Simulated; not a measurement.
Cu(hfac)(PH3) (C5H4CuF6O2P), 19 atoms. Hardware: 2 threads of AMD EPYC 7R13 on a shared host and a share (18 GiB) of an NVIDIA H100 80GB HBM3.

Correlated methods freeze 27 core orbitals. Single mean-field runs in def2-TZVP are fitted with def2-universal-jkfit.

(1) How many basis functions does each of these runs have, and roughly what does it cost? LC-ωPBE (ω = 0.30 bohr⁻¹)/def2-SVP, charge 0 singlet, energy, from earlier orbitals; PBE0-D4/def2-TZVP, charge -1 doublet at the geometry of the charge 0 singlet, energy; PBE0-D4/def2-SVP, charge 0 singlet, energy, from earlier orbitals; r2SCAN-D4/def2-TZVP, charge 0 singlet, energy and forces, from earlier orbitals; PBE-QIDH/def2-TZVP, charge 0 singlet, energy, from earlier orbitals; PBE-D4/def2-SVP, charge 0 singlet, relaxation, 28 steps; PBE-D4/def2-TZVP, charge -1 doublet at the geometry of the charge 0 singlet, energy, from earlier orbitals; HF/STO-3G, charge 0 singlet, energy; PBE-D4/def2-TZVP, charge 1 doublet, energy, from earlier orbitals; LC-ωPBE (ω = 0.15 bohr⁻¹)/def2-SVP, charge 0 singlet, energy, from earlier orbitals; LC-ωPBE (ω = 0.30 bohr⁻¹)/def2-SVP, charge 1 doublet at the geometry of the charge 0 singlet, energy, from earlier orbitals; PBE-D4/def2-SVP, charge 1 doublet, relaxation, 5 steps.

Results:

(1) Other jobs shared the machine, so times can vary by a factor of up to 3.

| run | functions | fitting or Cholesky vectors | wall time | peak host memory (GiB) |
| --- | --- | --- | --- | --- |
| PBE-D4/def2-TZVP, charge 1 doublet, energy, from earlier orbitals | 509 | 1455 | 6.5 s | 1.1 |
| HF/STO-3G, charge 0 singlet, energy | 96 | 1286 | 8.5 s | 0.75 |
| PBE-D4/def2-TZVP, charge -1 doublet at the geometry of the charge 0 singlet, energy, from earlier orbitals | 509 | 1455 | 8.5 s | 1.1 |
| PBE0-D4/def2-SVP, charge 0 singlet, energy, from earlier orbitals | 251 | 2479 | 8.5 s | 0.85 |
| LC-ωPBE (ω = 0.15 bohr⁻¹)/def2-SVP, charge 0 singlet, energy, from earlier orbitals | 251 | 2787 | 9 s | 0.89 |
| PBE0-D4/def2-TZVP, charge -1 doublet at the geometry of the charge 0 singlet, energy | 509 | 1455 | 9 s | 1.1 |
| LC-ωPBE (ω = 0.30 bohr⁻¹)/def2-SVP, charge 1 doublet at the geometry of the charge 0 singlet, energy, from earlier orbitals | 251 | 2787 | 9.1 s | 1.1 |
| LC-ωPBE (ω = 0.30 bohr⁻¹)/def2-SVP, charge 0 singlet, energy, from earlier orbitals | 251 | 2787 | 10 s | 0.89 |
| r2SCAN-D4/def2-TZVP, charge 0 singlet, energy and forces, from earlier orbitals | 509 | 1455 | 11 s | 1 |
| PBE-QIDH/def2-TZVP, charge 0 singlet, energy, from earlier orbitals | 509 | 1455 | 12 s | 2 |
| PBE-D4/def2-SVP, charge 1 doublet, relaxation, 5 steps | 251 | 2787 | 16 s | 0.91 |
| PBE-D4/def2-SVP, charge 0 singlet, relaxation, 28 steps | 251 | 2787 | 98 s | 0.9 |
